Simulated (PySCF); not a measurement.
The numbers below are computed, except where a source is named.
# GaAs2H4O

The system: GaAs2H4O, a small molecule (built as: end group O); neutral, doublet. The structure, one conformer, was relaxed in the gas phase by PBE0-D3(BJ)/def2-SVP. No frequency run checks that it is a minimum.

SMILES: [O][Ga]([AsH2])[AsH2]

Coordinates in Å:
```
As1     1.278    1.576   -0.927
Ga2    -0.013   -0.405   -0.405
As3    -1.249   -0.906    1.618
O4     -0.066   -1.671   -1.661
H5      0.146    2.461   -0.411
H6      0.740    1.596   -2.353
H7     -0.106   -0.358    2.468
H8     -0.684   -2.321    1.644
```

EPR values by unrestricted B3LYP, IGLO-III on O, def2-TZVP-core on As Ga, pcH-1 on H (-core: s and p functions uncontracted, three tight s functions added).

Predict g and the largest hyperfine couplings. Where does the spin sit?

g = 2.0060, 2.0071, 2.0157. The spin sits on O4 (90 %, bonded to 1 Ga) by Mulliken populations.
| atom | isotope | isotropic (MHz) | dipolar, principal values (MHz) |
| --- | --- | --- | --- |
| O4 | 17O | -37.7 | -241.5, 118.3, 123.3 |
| Ga2 | 69Ga | -223.1 | -10.1, 2.3, 7.8 |
| As3 | 75As | -27.8 | -32.6, -30.3, 63.0 |
| As1 | 75As | -27.4 | -32.2, -29.9, 62.1 |
| H8 | 1H | -4.7 | -2.8, -0.6, 3.4 |
| H6 | 1H | -4.7 | -2.8, -0.6, 3.4 |

How do the isotropic couplings move with BHandHLYP?

O4 -37.7 to -60.9 MHz, Ga2 -223.1 to -203.4 MHz, As3 -27.8 to -10.6 MHz, As1 -27.4 to -11.1 MHz.

Hyperfine couplings lack scalar relativity, which matters from Cu on.

Of two timed runs behind this (inputs of 8 atoms), the shorter needed 9.9 min of wall time and the longer 10 min, on one thread of Arm Neoverse V1. The hosts were shared with other jobs, which can slow a run.
